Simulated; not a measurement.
The multiplicity was assumed; other spin states weren't computed. def2 core potentials replace the inner electrons of Ru.

**RuB9- wheel (charge -1, multiplicity 1)**

Level of theory: PBE0-D3(BJ)/def2-SVPD // PBE-D3(BJ)/def2-SVP.

* **HOMO**: -2.66 eV
* **total energy**: -318.0125 Ha

```xyz
10

Ru     0.0004     0.0002     0.0000
B      2.2611    -0.0033     0.0428
B      1.7100     1.4344     0.2889
B      0.3904     2.2270     0.0429
B     -1.1094     1.9403    -0.2821
B     -2.1211     0.7637    -0.1535
B     -2.1163    -0.7563     0.2074
B     -1.1151    -1.9477     0.2304
B      0.3834    -2.2245    -0.1133
B      1.7166    -1.4338    -0.2634
```
Charge -1, spin multiplicity 1.
